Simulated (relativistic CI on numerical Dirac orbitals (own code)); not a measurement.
## Inner-shell lines of Rh XXI

These numbers are calculated, not measured: Dirac-Coulomb-Breit CI, orbitals from a KLI potential per configuration, a model potential for QED, unscaled Slater integrals (own radial code, finite nucleus).

Configurations in the expansion (outside the closed core 1s2 2p6 3s2 3p6): 2s2.3d7, 2s.3d7.4p. Levels of other configurations are missing.

The table holds the strongest lines. The upper levels have an inner-shell vacancy. Auger decay, open to those above the ionisation limit, is not computed, and radiative decays to configurations outside the model are missing too. Absolute energies can be off by a few tenths of a per cent, so close lines can change order. LS names give the leading component, which can be well under half, for lower levels too. Brackets number the levels in order of energy.

| E (eV) | Upper | Lower | A (s⁻¹) | gA (s⁻¹) |
| --- | --- | --- | --- | --- |
| 3561.9 | 2s.3d7.4p 6F°_11/2 [21] | 2s2.3d7 4F_9/2 [1] | 4.58e+12 | 5.50e+13 |
| 3566.4 | 2s.3d7.4p 2I°_13/2 [64] | 2s2.3d7 2H_11/2 [9] | 6.56e+12 | 9.18e+13 |
| 3566.5 | 2s.3d7.4p 4H°_11/2 [48] | 2s2.3d7 2G_9/2 [6] | 5.48e+12 | 6.57e+13 |
| 3571.1 | 2s.3d7.4p 4F°_9/2 [35] | 2s2.3d7 4F_9/2 [1] | 6.21e+12 | 6.21e+13 |
| 3572.1 | 2s.3d7.4p 4G°_7/2 [54] | 2s2.3d7 4F_5/2 [3] | 7.99e+12 | 6.39e+13 |
| 3573.1 | 2s.3d7.4p 6G°_11/2 [39] | 2s2.3d7 4F_9/2 [1] | 4.47e+12 | 5.37e+13 |
| 3573.4 | 2s.3d7.4p 4D°_7/2 [40] | 2s2.3d7 4F_9/2 [1] | 8.40e+12 | 6.72e+13 |
| 3573.4 | 2s.3d7.4p 2I°_11/2 [139] | 2s2.3d7 2H_9/2 [13] | 6.93e+12 | 8.32e+13 |
| 3574.4 | 2s.3d7.4p 4H°_11/2 [89] | 2s2.3d7 2G_9/2 [6] | 4.49e+12 | 5.39e+13 |
| 3575.0 | 2s.3d7.4p 4G°_11/2 [93] | 2s2.3d7 2G_9/2 [6] | 4.25e+12 | 5.10e+13 |
| 3575.1 | 2s.3d7.4p 2D°_5/2 [182] | 2s2.3d7 2F_7/2 [17] | 1.06e+13 | 6.35e+13 |
| 3575.4 | 2s.3d7.4p 2G°_9/2 [95] | 2s2.3d7 2G_9/2 [6] | 7.22e+12 | 7.22e+13 |
| 3575.8 | 2s.3d7.4p 4F°_9/2 [122] | 2s2.3d7 2G_7/2 [10] | 5.92e+12 | 5.92e+13 |
| 3576.0 | 2s.3d7.4p 2H°_9/2 [153] | 2s2.3d7 2H_9/2 [13] | 7.01e+12 | 7.01e+13 |
| 3576.3 | 2s.3d7.4p 4I°_13/2 [126] | 2s2.3d7 2H_11/2 [9] | 7.58e+12 | 1.06e+14 |
| 3577.0 | 2s.3d7.4p 2G°_9/2 [130] | 2s2.3d7 2H_11/2 [9] | 5.97e+12 | 5.97e+13 |
| 3577.7 | 2s.3d7.4p 2F°_7/2 [197] | 2s2.3d7 2F_7/2 [17] | 7.81e+12 | 6.24e+13 |
| 3578.5 | 2s.3d7.4p 2D°_5/2 [228] | 2s2.3d7 2D_5/2 [19] | 1.09e+13 | 6.56e+13 |
| 3578.8 | 2s.3d7.4p 2H°_11/2 [143] | 2s2.3d7 2H_11/2 [9] | 9.74e+12 | 1.17e+14 |
| 3582.3 | 2s.3d7.4p 2G°_9/2 [212] | 2s2.3d7 2F_7/2 [17] | 5.47e+12 | 5.47e+13 |

Timing: the calculation behind this took 0.15 s (wall time) on one thread (processor not recorded).
